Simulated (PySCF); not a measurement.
Intended: C2H4N (SMILES CC#[NH+]), charge +1, singlet, at a GFN2-xTB geometry, CCSD/STO-3G run with PySCF.

Here is a job for PySCF.
```python
from pyscf import gto, scf, cc

mol = gto.M(
    atom='''
C     0.00334141    0.00125523   -1.23755640
C    -0.00040118   -0.00015071    0.14858327
N    -0.00350170   -0.00131545    1.29692576
H     0.00839961    1.03012222   -1.61351707
H     0.89303023   -0.51610608   -1.61269688
H    -0.88835179   -0.50910325   -1.61749951
H    -0.00620750   -0.00233191    2.29907192
''',
    basis='sto-3g',
    charge=1,
    verbose=4,
)

mf = scf.RHF(mol)
mf.kernel()

mycc = cc.CCSD(mf, frozen=6)
mycc.kernel()
print('E(CCSD) = %.10f' % mycc.e_tot)
```

Output, abridged:

```
PySCF version 2.14.0

[INPUT] verbose = 4
[INPUT] num. atoms = 7
[INPUT] num. electrons = 22
[INPUT] charge = 1
[INPUT] spin (= nelec alpha-beta = 2S) = 0
[INPUT] symmetry False subgroup None
[INPUT] Mole.unit = angstrom
[INPUT] Symbol           X                Y                Z      unit          X                Y                Z       unit  Magmom
[INPUT]  1 C      0.003341410000   0.001255230000  -1.237556400000 AA    0.006314349770   0.002372040923  -2.338642659703 Bohr   0.0
[INPUT]  2 C     -0.000401180000  -0.000150710000   0.148583270000 AA   -0.000758120327  -0.000284800624   0.280781686992 Bohr   0.0
[INPUT]  3 N     -0.003501700000  -0.001315450000   1.296925760000 AA   -0.006617253970  -0.002485840231   2.450834490293 Bohr   0.0
[INPUT]  4 H      0.008399610000   1.030122220000  -1.613517070000 AA    0.015872962453   1.946648870629  -3.049105359611 Bohr   0.0
[INPUT]  5 H      0.893030230000  -0.516106080000  -1.612696880000 AA    1.687582555657  -0.975299142423  -3.047555425141 Bohr   0.0
[INPUT]  6 H     -0.888351790000  -0.509103250000  -1.617499510000 AA   -1.678741585367  -0.962065711626  -3.056631080518 Bohr   0.0
[INPUT]  7 H     -0.006207500000  -0.002331910000   2.299071920000 AA   -0.011730474918  -0.004406671247   4.344616269478 Bohr   0.0

nuclear repulsion = 66.1816807619696
number of shells = 13
number of NR pGTOs = 57
number of NR cGTOs = 19
basis = sto-3g
ecp = {}

******** <class 'pyscf.scf.hf.RHF'> ********
method = RHF
initial guess = minao
damping factor = 0
level_shift factor = 0
DIIS = <class 'pyscf.scf.diis.CDIIS'>
diis_start_cycle = 1
diis_space = 8
diis_damp = 0
SCF conv_tol = 1e-09
SCF conv_tol_grad = None
SCF max_cycles = 50
direct_scf = True
direct_scf_tol = 1e-13
Set gradient conv threshold to 3.16228e-05
Initial guess from minao.
init E= -131.582390119195
  HOMO = -0.338043637486698  LUMO = 0.199874758440718  gap/eV = 14.63751
cycle= 1 E= -130.568968523924  delta_E= 1.01  |g|= 0.367  |ddm|= 3.33
  HOMO = -0.76467805618707  LUMO = -0.0541894479344367  gap/eV = 19.33338
cycle= 2 E= -130.598946063458  delta_E= -0.03  |g|= 0.234  |ddm|= 0.625
  HOMO = -0.75749966263953  LUMO = -0.0301533503002593  gap/eV = 19.79210
cycle= 3 E= -130.612099987625  delta_E= -0.0132  |g|= 0.0476  |ddm|= 0.254
  HOMO = -0.748102061543261  LUMO = -0.0143247151669922  gap/eV = 19.96710
cycle= 4 E= -130.6128192103  delta_E= -0.000719  |g|= 0.00479  |ddm|= 0.0664
  HOMO = -0.750275993760618  LUMO = -0.0161075760411566  gap/eV = 19.97774
cycle= 5 E= -130.612828816769  delta_E= -9.61e-06  |g|= 0.00108  |ddm|= 0.00807
  HOMO = -0.750376949240459  LUMO = -0.0164181174822051  gap/eV = 19.97204
cycle= 6 E= -130.612829326935  delta_E= -5.1e-07  |g|= 0.000277  |ddm|= 0.002
  HOMO = -0.750375752845614  LUMO = -0.0163355126460709  gap/eV = 19.97425
cycle= 7 E= -130.612829363951  delta_E= -3.7e-08  |g|= 1.49e-05  |ddm|= 0.000685
  HOMO = -0.750376025072673  LUMO = -0.0163344230649032  gap/eV = 19.97429
cycle= 8 E= -130.612829364068  delta_E= -1.16e-10  |g|= 1.4e-06  |ddm|= 4.03e-05
  HOMO = -0.750376097091175  LUMO = -0.0163346381907117  gap/eV = 19.97429
Extra cycle  E= -130.612829364069  delta_E= -9.66e-13  |g|= 3.62e-07  |ddm|= 2.31e-06
converged SCF energy = -130.612829364069

******** <class 'pyscf.cc.ccsd.CCSD'> ********
CC2 = 0
CCSD nocc = 5, nmo = 13
frozen orbitals 6
max_cycle = 50
direct = 0
conv_tol = 1e-07
conv_tol_normt = 1e-05
diis_space = 6
diis_start_cycle = 0
diis_start_energy_diff = 1e+09
Init t2, MP2 energy = -130.73014532748  E_corr(MP2) -0.117315963411635
Init E_corr(CCSD) = -0.117315963411672
cycle = 1  E_corr(CCSD) = -0.130798445929793  dE = -0.0134824825  norm(t1,t2) = 0.0484692
cycle = 2  E_corr(CCSD) = -0.136195790101523  dE = -0.00539734417  norm(t1,t2) = 0.0156608
cycle = 3  E_corr(CCSD) = -0.138956380359632  dE = -0.00276059026  norm(t1,t2) = 0.00686255
cycle = 4  E_corr(CCSD) = -0.13918203736313  dE = -0.000225657003  norm(t1,t2) = 0.00146133
cycle = 5  E_corr(CCSD) = -0.139167741398145  dE = 1.4295965e-05  norm(t1,t2) = 0.00053139
cycle = 6  E_corr(CCSD) = -0.139159830696998  dE = 7.91070115e-06  norm(t1,t2) = 8.38632e-05
cycle = 7  E_corr(CCSD) = -0.139161131398455  dE = -1.30070146e-06  norm(t1,t2) = 1.92163e-05
cycle = 8  E_corr(CCSD) = -0.139161642063895  dE = -5.1066544e-07  norm(t1,t2) = 5.85383e-06
cycle = 9  E_corr(CCSD) = -0.139161869341224  dE = -2.27277329e-07  norm(t1,t2) = 1.4372e-06
cycle = 10  E_corr(CCSD) = -0.139161845131178  dE = 2.42100457e-08  norm(t1,t2) = 1.98496e-07
CCSD converged
E(CCSD) = -130.7519912092  E_corr = -0.1391618451311782
E(CCSD) = -130.7519912092
```

**Question.** Why isn't this the intended calculation, and what should change?

**Answer.** frozen was given the number of core electrons, but it counts orbitals: frozen=6 freezes three valence orbitals as well as the three 1s cores, leaving nocc = 5. The run ends without an error, but with the wrong result: -130.75199 Eh against -130.83577 Eh for the correct input (52.57 kcal/mol). Mend: give the number of core orbitals, or none as in the mended run.
```diff
-mycc = cc.CCSD(mf, frozen=6)
+mycc = cc.CCSD(mf)
 mycc.kernel()
```
